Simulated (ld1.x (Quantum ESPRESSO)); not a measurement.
Building the RRKJ potential for silicon (Si) (PBEsol, scalar-relativistic).

The input file (ld1.x (Quantum ESPRESSO) 7.5):

```
&input
   title='Si', zed=14., rel=1, dft='PBESOL', iswitch=3,
   config='[Ne] 3s2 3p2 3d-2',
   nld=3, rlderiv=1.75, eminld=-3.0, emaxld=5.0, deld=0.02
 /
 &inputp
   pseudotype=2, tm=.false., lloc=1,
   nlcc=.true., rcore=0.70,
   file_pseudopw='Si.UPF', file_wfcaegen='ae.wfc', file_wfcncgen='nc.wfc', file_beta='beta', file_chi='chi'
 /
3
3S  1  0   2.00   0.00  1.35  1.35  0.0
3D  3  2  -2.00  -0.10  1.55  1.55  0.0
3P  2  1   2.00   0.00  1.60  1.60  0.0
 &test
   configts(1)='3s2 3p2'
 /
```

Command:

```bash
ld1.x < Si.in > Si.out
```

Output (shortened: banner, matrices, multipoles, cross overlaps and the repeated all-electron block are left out):

```
[... start of the log left out ...]
     Encl =   -1382.421929 Ry,    -691.210964 Ha,  -18808.808532 eV
     Eh   =     264.113140 Ry,     132.056570 Ha,    3593.442338 eV
     Exc  =     -40.183924 Ry,     -20.091962 Ha,    -546.730142 eV

     normalization and overlap integrals

     s(1S/1S) =  1.000000  <r> =   0.1114  <r2> =    0.0167  r(max) =   0.0723
     s(2S/2S) =  1.000000  <r> =   0.5688  <r2> =    0.3868  r(max) =   0.4543
     s(2P/2P) =  1.000000  <r> =   0.5380  <r2> =    0.3655  r(max) =   0.3861
     s(3S/3S) =  1.000000  <r> =   2.1657  <r2> =    5.4671  r(max) =   1.7967
     s(3P/3P) =  1.000000  <r> =   2.7905  <r2> =    9.3722  r(max) =   2.1672

     ------------------------ End of All-electron run ------------------------

     --------------------- Generating NC pseudopotential ---------------------

      Generating local pot.: lloc=1, matching radius rcloc =   1.6000

      Computing core charge for nlcc:

       r > 0.70 : true rho core
       r < 0.70 : rho core = a sin(br)/r    a=  17.98  b=   3.54

      Integrated core pseudo-charge :   5.60
     Message from routine compute phi:
     negative determinant

      ld=   0.750460 f2ae -1.481196 faenor  0.149798
           0        1142        1141   100.57891772890692

 %%%%%%%%%%%%%%%%%%%%%%%%%%%%%%%%%%%%%%%%%%%%%%%%%%%%%%%%%%%%%%%%%%%%%%%%%%%%%%
     Error in routine compute_chi (1):
     n is too large
 %%%%%%%%%%%%%%%%%%%%%%%%%%%%%%%%%%%%%%%%%%%%%%%%%%%%%%%%%%%%%%%%%%%%%%%%%%%%%%

     stopping ...
```

The run stopped because the Bessel-function wave could not be built (negative determinant in compute_phi), and the routine for χ then failed on it.

The run took about 0.06 s on one core of a shared server CPU.
